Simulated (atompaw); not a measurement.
Plane-wave convergence, PAW (atompaw) potential for germanium

* Element: Ge
* Generator: atompaw 4.2.0.5
* Type: PAW
* Functional: PBE
* Relativity: scalar-relativistic
* Frozen core: [Ar] 3d10
* Valence charge: 4
* Reference configuration: 4s2 4p2
* Partial waves: 4s (bound): rc 2.70 bohr; 4s channel at -0.05 Ry: rc 2.70 bohr; 4p (bound): rc 2.70 bohr; 4p channel at 2.75 Ry: rc 2.70 bohr
* Local potential: bessel scheme, radius 2.65 bohr
* Core correction: smooth core density matched at 2.45 bohr
* Augmentation charge: sinc compensation charge, radius 2.30 bohr; PAW radius 2.70 bohr; waves and projectors: custom polynom gramschmidtortho

The pseudo-atom Hamiltonian at the reference potential is diagonalised in spherical Bessel functions j_l(qr) that vanish at 20 bohr, with q² up to the cutoff. All-electron valence levels (Ry): 4s -0.8622, 4p -0.2863.

Problem. How do the lowest levels (Ry) of each channel move with the cutoff, and are there ghosts?

Solution.

| cutoff (Ry) | s #1 | s #2 | p #1 | p #2 | d #1 | f #1 | Σ f·Δε (mRy) |
| --- | --- | --- | --- | --- | --- | --- | --- |
| 8 | -0.8622 | -0.0332 | -0.2862 | 0.0238 | 0.0542 | 0.1080 | 0.4 |
| 10 | -0.8622 | -0.0332 | -0.2863 | 0.0238 | 0.0542 | 0.1080 | 0.1 |
| 12 | -0.8622 | -0.0332 | -0.2863 | 0.0238 | 0.0542 | 0.1080 | 0.1 |
| 400 | -0.8622 | -0.0332 | -0.2863 | 0.0238 | 0.0542 | 0.1080 | 0.0 |

Result: no extra level below or beside the all-electron valence levels (s, p, d, f tested); 10 mRy is reached at 6 Ry and 1 mRy at 8 Ry.

Run time: the atompaw run behind this needed 5.3 s of wall time on one thread (processor not recorded).
